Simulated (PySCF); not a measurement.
Structure problem from calculated spectra and properties.

Formula: C6H8N2.

- Rotational structure: rotational constants A, B, C: 6.256, 0.872, 0.795 GHz [GFN2-xTB]
- 13C NMR: chemical shifts (computed TMS as zero) by class: 124.0 (2 C), 29.6 (2 C), 18.0 (2 C) ppm [GIAO PBE0/pcSseg-1]
- Triplet: lowest triplet excitation (Tamm–Dancoff): 6.54 eV [TDA B3LYP/def2-SVPD]
- UV, first state: lowest singlet excitation: 7.80 eV (159 nm, f = 0.000) [TDDFT B3LYP/def2-SVPD]
- UV, strongest line: among the 8 lowest singlet transitions: S4 at 8.07 eV (154 nm, f = 0.024) [TDDFT B3LYP/def2-SVPD]
- Polarisability: 76.7 au [B3LYP/def2-SVPD]
- Dipole: 0.00 D by symmetry (numerical residue 0.01 D) [B3LYP/def2-SVPD]
- 1H NMR: chemical shifts (computed TMS as zero) by class: 2.36 (4 H), 1.80 (4 H) ppm [GIAO PBE0/pcSseg-1]

The electronic properties come from PySCF, for the isolated species, density fitting. Levels stand in brackets. Geometry: GFN2-xTB, one conformer, isolated molecule. NMR classes are plain means over equivalent atoms (diastereotopic ones count apart unless rotation or inversion swaps them), as if these changed places fast.

**Question.** Propose a structure and show how it fits.

**Answer.** Numbering: `[N:1]#[C:2][CH2:3][CH2:4][CH2:5][CH2:6][C:7]#[N:8]`. Its formula, C6H8N2, gives 4 degrees of unsaturation: 0 rings and 4 π bonds in the structure found. 6 carbons fall into 3 classes; from least to most shielded: nitrile carbon [C2/C7] (124.0 ppm, 2 C), chain CH2 carbon [C4/C5] (29.6 ppm, 2 C), sp3 carbon next to a nitrile [C3/C6] (18.0 ppm, 2 C). Hydrogen classes from least to most shielded: 4 H on 2 like atoms (sp3 carbon next to a nitrile), C3/C6 (2.36 ppm), 4 H on 2 chain CH2 carbons, C4/C5 (1.80 ppm, a mean of values up to 0.8 ppm apart in this geometry). The vanishing dipole is forced by symmetry. The optimised geometry has point group Ci and is an asymmetric top. Structure: adiponitrile (`C(C#N)CCCC#N`). Computed isomers that give other values at the same levels: `C#CCN1CCC=N1` (13C chemical shifts (computed TMS as zero) by class: 136.9 (1 C), 83.9 (1 C), 79.7 (1 C), 46.9 (1 C), 43.9 (1 C), 37.7 (1 C) ppm); `CNc1ccccn1` (rotational constant A: 5.186 GHz; this holds for the one conformer computed); `Cc1ccc(C)nn1` (13C chemical shifts (computed TMS as zero) by class: 161.0 (2 C), 129.9 (2 C), 24.9 (2 C) ppm). The assignments are read from this structure; whether some other isomer fits the data as well wasn't checked.

The values belong to the conformer `[N:1]#[C:2][CH2:3][CH2:4][CH2:5][CH2:6][C:7]#[N:8]`: C2–C3–C4–C5 -63°, C3–C4–C5–C6 180°, C4–C5–C6–C7 63°.

Run times: 5 timed runs behind this (inputs of 16 atoms) took 21 to 75 s of wall time each (median 36 s), on one thread (processor not recorded). For example: PBE0/pcSseg-1 NMR shielding (3 runs), 21 to 75 s each; TDDFT B3LYP/def2-SVPD, 39 s. The times give a sense of scale, and aren't a controlled comparison.
